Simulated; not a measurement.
Reactions of `CN[SiH](O)O`.

Gas-phase electronic energies from the program, PBE0-D4/def2-TZVP geometries. CBS: MP2 limit from def2 TZ/QZ plus the TZ coupled-cluster correction, frozen cores. This one scheme is used for every species. DFT in def2-TZVPP. Triplets are unrestricted, without spin–orbit coupling. For Br outer-core shells are correlated without core-valence functions, which leaves a few kJ/mol of doubt a bond. Scalar relativity is left out up to krypton. Each species was taken in one conformer, which may not be the lowest.

```
                                                               reaction  CCSD(T)/CBS(def2) (kJ/mol)
                       `CN[SiH](O)O` → `[CH2]` (triplet) + `N[SiH](O)O`                         395
                                         `CN[SiH](O)O` → `NC(O)O[SiH3]`                         278
                             `CN[SiH](O)O` + HBr → `CN[SiH](O)Br` + H₂O                           ?
                              `CN[SiH](O)O` + CH₄ → `CN[SiH](C)O` + H₂O                         116
                                           `CN[SiH](O)O` → `N[SiH2]OCO`                           ?
`CN[SiH](O)O` + `C=C[Si](F)(Cl)Cl` → `O[SiH](O)[Si](F)(Cl)Cl` + `C=CNC`                         140
      `CN[SiH](O)O` + `CO[Si](N)(F)F` → `CN[Si](F)(F)OC` + `N[SiH](O)O`                           ?
                                      `CN[SiH](O)O` → CH₃NH₂ + `O[Si]O`                         206
                  `CN[SiH](O)O` + `CB(N)Cl` → `CN[SiH](C)O` + `NB(O)Cl`                           6
                                         `CN[SiH](O)O` → `OC(O)N[SiH3]`                         323
```

Fill in the missing values. (An estimate is asked.)

The calculation gave: `CN[SiH](O)O` + HBr → `CN[SiH](O)Br` + H₂O: +5.9 kJ/mol; `CN[SiH](O)O` → `N[SiH2]OCO`: +185.2 kJ/mol; `CN[SiH](O)O` + `CO[Si](N)(F)F` → `CN[Si](F)(F)OC` + `N[SiH](O)O`: +0.9 kJ/mol.

Largest T1 diagnostic: 0.015, for `O[Si]O`.

Wall-clock times of runs on species here (2 to 14 atoms): PBE0-D4/def2-TZVPP single point (20 runs), 0.2 to 6.5 s each on 2 to 4 threads, plus one NVIDIA H100 GPU for 2 of the runs; PBE0-D4/def2-TZVP vibrational analysis (13 runs), 0.8 s to 3.7 min each on 2 to 4 threads. They ran on various AMD EPYC, Arm Neoverse and Intel Xeon processors (where recorded). Some hosts and some GPUs were shared with other jobs. The program was a development build.
